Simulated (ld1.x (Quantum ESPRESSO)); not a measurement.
**How hard is this neptunium (Np) RRKJ potential?**

ld1.x (Quantum ESPRESSO) 7.5 input, shortened:

```
&input
   title='Np', zed=93., rel=1, dft='PBE', iswitch=3,
   config='[Rn] 5f4 6d1 7s1 7p0'
 /
 &inputp
   pseudotype=2, tm=.false., lloc=0,
   nlcc=.false.
 /
4
6P  2  1   6.00   0.00  2.95  2.95  0.0
6D  3  2   1.00   0.00  3.50  3.50  0.0
5F  4  3   4.00   0.00  1.85  1.85  0.0
6S  1  0   2.00   0.00  1.45  1.45  0.0
 &test
   configts(1)='5f4 6s2 6p6 6d1 7s1 7p0'
 /
```

Occupied shells without a wave of their own: 7s. They enter only through the test configuration that unscreens the potential.

The pseudo-atom Hamiltonian at the reference potential is diagonalised in spherical Bessel functions j_l(qr) that vanish at 20 bohr, with q² up to the cutoff. All-electron valence levels (Ry): 6p -2.2171, 7p -0.3952, 6d -0.5803, 5f -0.7656, 6s -4.1258, 7s -0.6942.

How do the lowest levels (Ry) of each channel move with the cutoff, and are there ghosts?

```json
{"cutoff (Ry)": "8", "p #1": "-2.2008", "p #2": "-0.3967", "p #3": "-0.1287", "d #1": "-0.5760", "d #2": "-0.1495", "f #1": "-0.0878", "f #2": "0.0026", "s #1": "-3.4602", "s #2": "-0.5867", "s #3": "-0.1848", "Σ f·Δε (mRy)": "4258.9"}
{"cutoff (Ry)": "12", "p #1": "-2.2170", "p #2": "-0.4016", "p #3": "-0.1303", "d #1": "-0.5803", "d #2": "-0.1504", "f #1": "-0.0900", "f #2": "-0.0012", "s #1": "-3.8276", "s #2": "-0.6409", "s #3": "-0.1987", "Σ f·Δε (mRy)": "3360.1"}
{"cutoff (Ry)": "18", "p #1": "-2.2171", "p #2": "-0.4018", "p #3": "-0.1304", "d #1": "-0.5803", "d #2": "-0.1504", "f #1": "-0.0945", "f #2": "-0.0093", "s #1": "-4.0532", "s #2": "-0.6853", "s #3": "-0.2100", "Σ f·Δε (mRy)": "2845.3"}
{"cutoff (Ry)": "25", "p #1": "-2.2172", "p #2": "-0.4023", "p #3": "-0.1306", "d #1": "-0.5803", "d #2": "-0.1504", "f #1": "-0.1213", "f #2": "-0.0411", "s #1": "-4.0775", "s #2": "-0.6936", "s #3": "-0.2122", "Σ f·Δε (mRy)": "2681.1"}
{"cutoff (Ry)": "35", "p #1": "-2.2172", "p #2": "-0.4026", "p #3": "-0.1307", "d #1": "-0.5803", "d #2": "-0.1504", "f #1": "-0.4491", "f #2": "-0.0767", "s #1": "-4.0888", "s #2": "-0.6946", "s #3": "-0.2125", "Σ f·Δε (mRy)": "1346.1"}
{"cutoff (Ry)": "40", "p #1": "-2.2172", "p #2": "-0.4027", "p #3": "-0.1308", "d #1": "-0.5803", "d #2": "-0.1504", "f #1": "-0.5780", "f #2": "-0.0786", "s #1": "-4.1037", "s #2": "-0.6965", "s #3": "-0.2129", "Σ f·Δε (mRy)": "799.0"}
{"cutoff (Ry)": "50", "p #1": "-2.2172", "p #2": "-0.4027", "p #3": "-0.1308", "d #1": "-0.5803", "d #2": "-0.1504", "f #1": "-0.7419", "f #2": "-0.0801", "s #1": "-4.1206", "s #2": "-0.6993", "s #3": "-0.2136", "Σ f·Δε (mRy)": "106.7"}
{"cutoff (Ry)": "60", "p #1": "-2.2172", "p #2": "-0.4027", "p #3": "-0.1308", "d #1": "-0.5803", "d #2": "-0.1504", "f #1": "-0.7641", "f #2": "-0.0803", "s #1": "-4.1239", "s #2": "-0.7002", "s #3": "-0.2138", "Σ f·Δε (mRy)": "10.4"}
{"cutoff (Ry)": "80", "p #1": "-2.2172", "p #2": "-0.4027", "p #3": "-0.1308", "d #1": "-0.5803", "d #2": "-0.1504", "f #1": "-0.7654", "f #2": "-0.0803", "s #1": "-4.1244", "s #2": "-0.7003", "s #3": "-0.2138", "Σ f·Δε (mRy)": "4.0"}
{"cutoff (Ry)": "100", "p #1": "-2.2172", "p #2": "-0.4027", "p #3": "-0.1308", "d #1": "-0.5803", "d #2": "-0.1504", "f #1": "-0.7656", "f #2": "-0.0803", "s #1": "-4.1256", "s #2": "-0.7004", "s #3": "-0.2139", "Σ f·Δε (mRy)": "0.8"}
{"cutoff (Ry)": "120", "p #1": "-2.2172", "p #2": "-0.4027", "p #3": "-0.1308", "d #1": "-0.5803", "d #2": "-0.1504", "f #1": "-0.7656", "f #2": "-0.0803", "s #1": "-4.1258", "s #2": "-0.7005", "s #3": "-0.2139", "Σ f·Δε (mRy)": "0.2"}
{"cutoff (Ry)": "400", "p #1": "-2.2172", "p #2": "-0.4027", "p #3": "-0.1308", "d #1": "-0.5803", "d #2": "-0.1504", "f #1": "-0.7657", "f #2": "-0.0803", "s #1": "-4.1258", "s #2": "-0.7005", "s #3": "-0.2139", "Σ f·Δε (mRy)": "0.0"}
```

Result: no extra level below or beside the all-electron valence levels (p, d, f, s tested); 10 mRy is reached at 70 Ry and 1 mRy at 100 Ry.

The calculation behind this took 2 s on one thread (processor not recorded).
